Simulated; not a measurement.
Values are calculated unless marked as measured or tabulated.
All-electron atom: Sg5+ in [Rn] 5f14 6d1. Level of theory: Dirac Kohn-Sham, PBE, spin-unpolarised, spherical densities, finite nucleus; open shells fill j = l - 1/2 first; Fermi nuclear charge, rms radius 5.97 fm (estimated from 0.836 A^(1/3) + 0.57 fm) (a radial shooting solver on a logarithmic mesh with Libxc functionals).

Unscreened Slater integrals over Kohn-Sham orbitals (eV). Large and small components are both included. Empty in this configuration: 6d5/2.

integral,value
"F0(6d3/2,6d3/2)",13.846
"F2(6d3/2,6d3/2)",7.5520
"F0(6d3/2,5f7/2)",16.887
"F2(6d3/2,5f7/2)",5.6001
"G3(6d3/2,5f7/2)",2.0859
"G5(6d3/2,5f7/2)",1.6347
"F0(6d3/2,5f5/2)",16.948
"F2(6d3/2,5f5/2)",5.4742
"G1(6d3/2,5f5/2)",2.3102
"G3(6d3/2,5f5/2)",1.9535
"F0(6d3/2,6p3/2)",15.303
"F2(6d3/2,6p3/2)",7.9764
"G1(6d3/2,6p3/2)",9.5749
"G3(6d3/2,6p3/2)",6.0464
"F0(6d3/2,6d5/2)",13.541
"F2(6d3/2,6d5/2)",7.3776
"G2(6d3/2,6d5/2)",7.3506
"G4(6d3/2,6d5/2)",4.9863
"F0(5f7/2,5f7/2)",28.404
"F2(5f7/2,5f7/2)",14.321
"F4(5f7/2,5f7/2)",9.4594
"F6(5f7/2,5f7/2)",6.9912
"F0(5f7/2,5f5/2)",28.761
"F2(5f7/2,5f5/2)",14.497
"F4(5f7/2,5f5/2)",9.5790
"G2(5f7/2,5f5/2)",14.463
"G4(5f7/2,5f5/2)",9.5603
"G6(5f7/2,5f5/2)",7.0682
"F0(5f7/2,6p3/2)",20.481
"F2(5f7/2,6p3/2)",8.3418
"G2(5f7/2,6p3/2)",4.3610
"G4(5f7/2,6p3/2)",3.3997
"F0(5f7/2,6d5/2)",16.257
"F2(5f7/2,6d5/2)",5.1464
"F4(5f7/2,6d5/2)",2.6440
"G1(5f7/2,6d5/2)",2.0962
"G3(5f7/2,6d5/2)",1.7950
"G5(5f7/2,6d5/2)",1.4207
"F0(5f5/2,5f5/2)",29.133
"F2(5f5/2,5f5/2)",14.694
"F4(5f5/2,5f5/2)",9.7160
"F0(5f5/2,6p3/2)",20.592
"F2(5f5/2,6p3/2)",8.2156
"G2(5f5/2,6p3/2)",4.1056
"G4(5f5/2,6p3/2)",3.2314
"F0(5f5/2,6d5/2)",16.312
"F2(5f5/2,6d5/2)",5.0257
"F4(5f5/2,6d5/2)",2.5468
"G1(5f5/2,6d5/2)",1.9205
"G3(5f5/2,6d5/2)",1.6785
"G5(5f5/2,6d5/2)",1.3373
"F0(6p3/2,6p3/2)",17.562
"F2(6p3/2,6p3/2)",9.6859
"F0(6p3/2,6d5/2)",14.857
"F2(6p3/2,6d5/2)",7.5741
"G1(6p3/2,6d5/2)",8.7408
"G3(6p3/2,6d5/2)",5.5360
"F0(6d5/2,6d5/2)",13.262
"F2(6d5/2,6d5/2)",7.2480
"F4(6d5/2,6d5/2)",4.9165

Timing: the calculation behind this took 0.25 s of wall time on one thread (processor not recorded).
